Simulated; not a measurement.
Input (X2C-CCSD(T)/cc-pVTZ-DK):

Input:
```yaml
crystal:
  periodic: [false, false, false]
  atoms:
    - {symbol: C, position_ang: [-1.80766745, -0.12541184, 0.05783242]}
    - {symbol: C, position_ang: [-0.64325662, -1.09471643, 0.03534137]}
    - {symbol: C, position_ang: [0.66971766, -0.81910144, -0.00925837]}
    - {symbol: C, position_ang: [1.11178125, 0.50812232, -0.04162774]}
    - {symbol: N, position_ang: [1.62036726, 1.56467281, -0.07225544]}
    - {symbol: H, position_ang: [-1.45419284, 0.90727546, 0.03235136]}
    - {symbol: H, position_ang: [-2.48054554, -0.27739282, -0.79844251]}
    - {symbol: H, position_ang: [-2.42606234, -0.25270018, 0.95808535]}
    - {symbol: H, position_ang: [-0.96521916, -2.14324777, 0.06006774]}
basis:
  gaussian:
    orbitals: cc-pVTZ-DK
total_charge: -1
magnetization: {spin_polarized: false}
correlation: {method: ccsd_t, electrons: outside_noble_gas}
```

End of the output:

```
second order -22.92815501 eV of doubles, -0.00000000 eV of singles
coupled cluster: 1.92 GiB planned
cycle   1  -22.60790853 eV  change    3.2e-1 eV  update   1.3e-1
cycle   2  -23.29200114 eV  change   -6.8e-1 eV  update   4.1e-2
cycle   3  -23.45025855 eV  change   -1.6e-1 eV  update   1.9e-2
cycle   4  -23.44197501 eV  change    8.3e-3 eV  update   5.2e-3
cycle   5  -23.44250669 eV  change   -5.3e-4 eV  update   2.5e-3
cycle   6  -23.44338224 eV  change   -8.8e-4 eV  update   7.7e-4
cycle   7  -23.44295780 eV  change    4.2e-4 eV  update   3.9e-4
cycle   8  -23.44287082 eV  change    8.7e-5 eV  update   1.4e-4
cycle   9  -23.44287874 eV  change   -7.9e-6 eV  update   5.8e-5
cycle  10  -23.44285481 eV  change    2.4e-5 eV  update   2.0e-5
perturbative correction -1.24250287 eV, -0.0456611381 hartree
Total energy: -5693.89667386 eV, -209.2468433026 hartree
Relativity: scalar
```
